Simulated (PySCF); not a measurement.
Isomers of C3H8GeSi.

All values: wB97X-D/def2-SVPD (PySCF) at PBE0-D3(BJ)/def2-SVP geometries, gas phase, one conformer each. Core orbitals are frozen in the response; Δα² is half the sum of the squared differences of the principal polarisabilities. The calculation is non-relativistic, for germanium too.

Question: Rank by dipole moment, highest first.
A. `CC#C[SiH2][GeH3]`
B. `[CH3][GeH2][C]#C[SiH3]`
C. `[CH:1]#[C:2][GeH2:3][CH2:4][SiH3:5]` with C2–Ge3–C4–Si5 60°

Answer: A (1.70 D), B (1.13 D), C (0.70 D).

Question: Rank by mean static polarisability, highest first.
A. `C#[C][Ge@H]([CH3])[SiH3]`
B. `C#C[C@@H]([SiH3])[GeH3]`
C. `[CH:1]#[C:2][GeH2:3][CH2:4][SiH3:5]` with C2–Ge3–C4–Si5 60°
D. `CC#C[SiH2][GeH3]`

Answer: D (14.96 Å³), A (14.32 Å³), B (13.98 Å³), C (13.59 Å³).

Question: Rank by HOMO–LUMO gap, lowest first.
A. `[CH:1]#[C:2][GeH2:3][CH2:4][SiH3:5]` with C2–Ge3–C4–Si5 60°
B. `CC#C[SiH2][GeH3]`
C. `C#C[C@@H]([SiH3])[GeH3]`
D. `C#[C][Ge@H]([CH3])[SiH3]`

Answer: B (10.64 eV), C (10.82 eV), D (10.96 eV), A (11.46 eV).

All values together:

```json
{"SMILES": "C#[C][GeH2][CH2][SiH3]", "μ (D)": "0.70", "HOMO (eV)": "-9.90", "LUMO (eV)": "1.56", "α (Å³)": "13.59", "Δα (Å³)": "3.67", "ΔSCF removal energy (eV)": "10.15"}
{"SMILES": "[CH3][GeH2][C]#C[SiH3]", "μ (D)": "1.13", "HOMO (eV)": "-9.77", "LUMO (eV)": "1.26", "α (Å³)": "14.30", "Δα (Å³)": "7.60", "ΔSCF removal energy (eV)": "9.93"}
{"SMILES": "CC#[C][GeH2][SiH3]", "μ (D)": "1.10", "HOMO (eV)": "-9.14", "LUMO (eV)": "1.71", "α (Å³)": "14.79", "Δα (Å³)": "6.78", "ΔSCF removal energy (eV)": "9.30"}
{"SMILES": "CC#C[SiH2][GeH3]", "μ (D)": "1.70", "HOMO (eV)": "-9.18", "LUMO (eV)": "1.46", "α (Å³)": "14.96", "Δα (Å³)": "7.31", "ΔSCF removal energy (eV)": "9.34"}
{"SMILES": "C#C[C@@H]([SiH3])[GeH3]", "μ (D)": "0.59", "HOMO (eV)": "-9.15", "LUMO (eV)": "1.67", "α (Å³)": "13.98", "Δα (Å³)": "4.46", "ΔSCF removal energy (eV)": "9.32"}
{"SMILES": "C#[C][Ge@H]([CH3])[SiH3]", "μ (D)": "0.68", "HOMO (eV)": "-9.40", "LUMO (eV)": "1.56", "α (Å³)": "14.32", "Δα (Å³)": "4.12", "ΔSCF removal energy (eV)": "9.56"}
```

Conformers: `[CH:1]#[C:2][GeH2:3][CH2:4][SiH3:5]` with C2–Ge3–C4–Si5 60°.

Question: By how much does the ΔSCF value exceed −ε(HOMO) over the species that have both?

Answer: By 0.15 to 0.25 eV, 0.17 eV on average, over 6 species.

Run times: 6 timed runs behind this (TDDFT wB97X-D/def2-SVPD; inputs of 13 atoms) took 64 s to 2.1 min of wall time each (median 89 s), on one thread of Arm Neoverse V1 or Arm Neoverse V2 (where recorded). Some hosts were shared with other jobs, which can slow a run.
